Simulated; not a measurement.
The same substitution along the group F, Cl, Br.

Calculated with an electronic-structure code (gas phase, PBE0-D4/def2-TZVP geometries, no zero-point term in ΔE). CCSD(T)/CBS adds triple-zeta CCSD(T) − MP2 to the extrapolated MP2 energy (def2 sets, frozen cores). This one scheme is used for every species. Double bonds are as drawn, so ΔE can hold a change between cis and trans. Functionals use def2-TZVPP. B3LYP here is the variant with VWN-RPA as its local correlation; programs differ in this. For Br outer-core shells are correlated without core-valence functions, which leaves a few kJ/mol of doubt a bond. Scalar relativity is left out up to krypton. One conformer a species, not always the lowest.

```json
{"reaction": "`C[SiH2][SiH2]F` + `CC(=N)O` → `C/N=C(\\C)O` + `F[SiH2][SiH3]`", "B3LYP-D4 (kJ/mol)": "69", "PBE0-D4 (kJ/mol)": "72", "HF/CBS(def2) (kJ/mol)": "72", "CCSD/CBS(def2) (kJ/mol)": "74"}
{"reaction": "`C[SiH2][SiH2]Cl` + `CC(=N)O` → `C/N=C(\\C)O` + `[SiH3][SiH2]Cl`", "B3LYP-D4 (kJ/mol)": "71", "PBE0-D4 (kJ/mol)": "74", "HF/CBS(def2) (kJ/mol)": "73", "CCSD/CBS(def2) (kJ/mol)": "75"}
{"reaction": "`C[SiH2][SiH2]Br` + `CC(=N)O` → `C/N=C(\\C)O` + `[SiH3][SiH2]Br`", "B3LYP-D4 (kJ/mol)": "72", "PBE0-D4 (kJ/mol)": "74", "HF/CBS(def2) (kJ/mol)": "73", "CCSD/CBS(def2) (kJ/mol)": "76"}
```

**Question.** Give the CCSD(T)/CBS values in the same order. (An estimate is asked.)

**Answer.** Computed: 73, 75, 75 kJ/mol.

Largest T1 diagnostic: 0.013, for `CC(=N)O`.

Wall times of runs on species here (8 to 12 atoms): PBE0-D4/def2-TZVPP single point (8 runs), 1.6 to 8.5 s each; PBE0-D4/def2-TZVP vibrational analysis (7 runs), 40 s to 7.8 min each. They ran on 2 to 4 threads of various AMD EPYC, Arm Neoverse and Intel Xeon processors (where recorded). Some hosts were shared, and the program was a development build.
